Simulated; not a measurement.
Born–Oppenheimer molecular dynamics of C₂H₈AlN (12 atoms, charge 0, multiplicity 1). It starts from a rough guess of a transition structure, not a stationary point.

These are results of UKS PBE/6-31G, not measurements.

```
ensemble                      : NVE (velocity Verlet)
time step                     : 0.5 fs
steps asked                   : 150
starting velocities drawn for : 600 K
seed                          : 436836
```

First frame:

```xyz
12
Properties=species:S:1:pos:R:3
Al -0.314 0.348 -0.032
N 1.004 -1.459 0.051
C -1.569 -1.044 -0.449
H -0.306 -1.609 -0.260
C 0.497 2.143 0.330
H 1.279 -1.846 0.945
H 1.744 -1.676 -0.605
H -2.348 -1.289 0.274
H -1.996 -1.100 -1.450
H 1.305 2.084 1.070
H 0.939 2.579 -0.576
H -0.236 2.868 0.704
```

(1) What does the run give?

(2) What happens to the structure?

(3) How do temperature and energy run in time?

## Answers

(1) All steps were run.

```json
{
  "steps done": "150",
  "time covered": "75 fs",
  "mean temperature over the second half": "1592 K",
  "spread of the potential energy over the second half": "38.8 meV per atom",
  "mean potential energy of the second half above the start": "-106.6 meV per atom"
}
```

The conserved energy stayed within 0.67 meV per atom of its start (net change 0.54 meV per atom), so the integration is sound. The kinetic energy rose, since the run started high on the potential surface and went downhill. A run of 0.075 ps of so small a system gives no equilibrium averages. The orbitals were unrestricted but ended closed-shell. Limits of this set-up: no polarisation functions.

(2) The planned step would form N2–H4 and break Al1–N2, C3–H4. These pairs go: N2–H4 1.35 → 4.41 Å, Al1–N2 2.24 → 1.76 Å, C3–H4 1.40 → 1.03 Å. In the last frame they stand as before the step (other bonds may differ from the relaxed reactants and products). It ends as one piece, C2H8AlN. Pairs count as bonded within 1.25 times the sum of covalent radii (0.12 Å more for H–H). Another seed would give other details.

(3) 
| time (fs) | T (K) | potential energy less start (eV) | conserved less start (meV/atom) |
| --- | --- | --- | --- |
| 0 | 600 | 0.000 | 0.00 |
| 2.5 | 424 | 0.235 | 0.61 |
| 5 | 797 | -0.253 | 0.14 |
| 7.5 | 875 | -0.352 | 0.28 |
| 10 | 1160 | -0.722 | 0.16 |
| 12.5 | 1145 | -0.700 | 0.33 |
| 15 | 1190 | -0.761 | 0.16 |
| 17.5 | 1317 | -0.925 | 0.22 |
| 20 | 1308 | -0.908 | 0.52 |
| 22.5 | 1792 | -1.544 | -0.28 |
| 25 | 1633 | -1.330 | 0.45 |
| 27.5 | 1772 | -1.513 | 0.15 |
| 30 | 1581 | -1.266 | 0.21 |
| 32.5 | 1794 | -1.544 | -0.02 |
| 35 | 1844 | -1.602 | 0.51 |
| 37.5 | 2218 | -2.093 | -0.07 |
| 40 | 2198 | -2.062 | 0.21 |
| 42.5 | 2008 | -1.816 | 0.38 |
| 45 | 1978 | -1.782 | -0.09 |
| 47.5 | 1686 | -1.398 | 0.43 |
| 50 | 1894 | -1.670 | 0.15 |
| 52.5 | 1670 | -1.381 | 0.20 |
| 55 | 1644 | -1.349 | 0.09 |
| 57.5 | 1345 | -0.960 | 0.32 |
| 60 | 1254 | -0.844 | 0.08 |
| 62.5 | 1205 | -0.780 | 0.15 |
| 65 | 1162 | -0.721 | 0.46 |
| 67.5 | 1515 | -1.185 | -0.14 |
| 70 | 1229 | -0.807 | 0.50 |
| 72.5 | 1408 | -1.045 | -0.01 |
| 75 | 1021 | -0.538 | 0.54 |

Time of the run: 7.7 min on 1 thread of Arm Neoverse V2 (shared host), peak memory 0.13 GiB.
